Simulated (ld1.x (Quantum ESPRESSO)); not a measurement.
## PBE TM dataset for cerium, scalar-relativistic all-electron reference.

ld1.x (Quantum ESPRESSO) 7.5 input, shortened:

```
&input
   title='Ce', zed=58., rel=1, dft='PBE', iswitch=3,
   config='[Xe] 4f1 5d2 6s1 6p0'
 /
 &inputp
   pseudotype=2, tm=.true., lloc=2,
   nlcc=.true., new_core_ps=.true.
 /
4
5S  1  0   2.00   0.00  2.45  2.45  0.0
5P  2  1   6.00   0.00  1.95  1.95  0.0
4F  4  3   1.00   0.00  1.45  1.45  0.0
5D  3  2   2.00   0.00  4.05  4.05  0.0
 &test
   configts(1)='4f1 5s2 5p6 5d2 6s1 6p0'
 /
```

Occupied shells without a wave of their own: 6s. They enter only through the test configuration that unscreens the potential, and ld1.x also counts them in the model core charge.

Question: Does the generator finish with these settings?

Answer: No. ld1.x (Quantum ESPRESSO) 7.5 stopped with "run_pseudo: Errors in PS-KS equation": the pseudo-atom solver did not find the valence states with the expected number of nodes, which is the usual sign of a ghost state. Before that it printed "Warning: n=2, l=0 expected 1 nodes, found 2".

The calculation behind this lasted 0.9 s of wall time on one thread (processor not recorded).
